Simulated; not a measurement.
Consider the ligand exchange at the As–C bond: `N[CH]([AsH2])[InH2]` + `CN[SiH3]` → `CN([SiH3])[AsH2]` + `N[CH2][InH2]`.

Gas-phase electronic energies from the program, PBE0-D4/def2-TZVP geometries. CBS: MP2 limit from def2 TZ/QZ plus the TZ coupled-cluster correction, frozen cores. DFT in def2-TZVPP. B3LYP here is the variant with VWN-RPA as its local correlation; programs differ in this. Elements past krypton have def2 core potentials. For As, In outer-core shells are correlated without core-valence functions, which leaves a few kJ/mol of doubt a bond. Scalar relativity is left out up to krypton. One conformer a species, not always the lowest.

Q: Is it downhill or uphill in electronic energy at CCSD(T)/CBS, and by how much? (Best estimate.)

A: The calculation gave: Uphill: ΔE = +10.9 kJ/mol.

Q: What do these levels give: PBE0-D4, ωB97M-V, B2PLYP, PBE, r2SCAN, B3LYP, MP2/def2-TZVPP, CCSD(T)/def2-TZVPP, MP2/def2-QZVPP, SCS-MP2/def2-QZVPP, HF/CBS(def2), CCSD/CBS(def2)? (Best estimate.)

A: the program gave: PBE0-D4 9.9, ωB97M-V 3.7, B2PLYP 5.3, PBE 15.2, r2SCAN 13.5, B3LYP 6.0, MP2/def2-TZVPP 6.8, CCSD(T)/def2-TZVPP 5.4, MP2/def2-QZVPP 9.7, SCS-MP2/def2-QZVPP 4.5, HF/CBS(def2) -9.8, CCSD/CBS(def2) 8.2 kJ/mol.

Largest T1 diagnostic among the species: 0.013.

From PBE to PBE0 (25 % exact exchange), in def2-TZVPP and without D4, ΔE moves by −4.8 kJ/mol. In def2-TZVPP, CCSD(T) changes the Hartree–Fock value by +14.2 kJ/mol (the triples alone add +2.6 kJ/mol) and MP2 changes it by +15.6 kJ/mol.

Wall times of runs on species here (9 to 12 atoms): PBE0-D4/def2-TZVPP single point (4 runs), 2.3 to 5.5 s each; wB97M-V/def2-TZVPP single point (4 runs), 9 to 17 s each; PBE0-D4/def2-TZVP relaxation (4 runs), 33 to 92 s each; PBE0-D4/def2-TZVP vibrational analysis (3 runs), 93 s to 3 min each. They ran on 2 to 4 threads of AMD EPYC 7R13 or Arm Neoverse V2 (where recorded). Some hosts were shared, and the program was a development build.
